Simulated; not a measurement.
A nudged elastic band was laid between two geometries of ClH3Sn + H2 (7 atoms, charge 0, multiplicity 1).

Method: RKS PBE-D4/def2-mTZVP.

```json
{"movable images": "7", "climbing image": "yes", "spring": "5.0 eV/Å²", "optimiser": "quadratic models (default)", "start path": "through a guess of the saddle point", "force threshold": "0.03 eV/Å", "iteration limit": "60", "end points": "relaxed"}
```

Image 0:

```xyz
7
Properties=species:S:1:pos:R:3
Sn 0.418 0.000 -0.104
Cl 0.552 0.000 2.266
H 2.045 0.000 -0.656
H -0.432 1.433 -0.525
H -0.432 -1.433 -0.525
H -3.123 0.000 1.169
H -2.584 0.000 1.693
```

Image 8:

```xyz
7
Properties=species:S:1:pos:R:3
Sn -0.180 0.000 -0.631
Cl -1.368 0.000 3.828
H 1.503 0.000 -0.282
H -0.629 1.416 -1.495
H -0.629 -1.416 -1.495
H -1.038 0.000 0.877
H -1.215 0.000 2.516
```

Q: Which bonds break or form, and what moves?

A: Bonds broken: Sn1–Cl2, H6–H7. Bonds formed: Sn1–H6, Cl2–H7. ClH3Sn + H2 becomes ClH + H4Sn.

Q: What energy profile does the band end with?

A: The run converged. The highest image is number 4 of 0 to 8, 1.86 eV above the first end and 1.10 eV above the last; the last end lies 0.77 eV above the first. A vibrational analysis at the climbing image gives 2 clearly imaginary modes (958i, 132i cm⁻¹): a point of higher order. A lower path may pass nearby, or the ends, which weren't checked, may share the extra mode. The orbitals stay closed-shell, which can raise the energy where a bond breaks towards radicals; this wasn't checked here.

```
image  path coordinate (Å)  energy (eV)  Sn1–Cl2 (Å)  H6–H7 (Å)  Sn1–H6 (Å)
    0                 0.00         0.00         2.37       0.75        3.76
    1                 0.62         0.03         2.38       0.75        3.21
    2                 1.23         0.27         2.41       0.76        2.74
    3                 1.85         1.01         2.57       0.78        2.31
    4                 2.46         1.86         2.93       0.96        1.99
    5                 3.15         1.14         3.38       1.38        1.78
    6                 3.84         0.80         3.95       1.67        1.74
    7                 4.54         0.77         4.39       1.71        1.74
    8                 5.23         0.77         4.61       1.65        1.74
```

Q: What is the geometry of the highest image?

A: 
```xyz
7
Properties=species:S:1:pos:R:3
Sn -0.242 0.000 -0.208
Cl 0.003 0.000 2.708
H 1.462 0.000 0.003
H -0.786 1.458 -0.944
H -0.786 -1.458 -0.944
H -1.867 0.000 0.947
H -1.340 0.000 1.756
```

The run took 2.5 min on 1 thread of AMD EPYC 7R43 64-Core Processor (Zen 3), with other jobs on the host, peak memory 0.15 GiB.
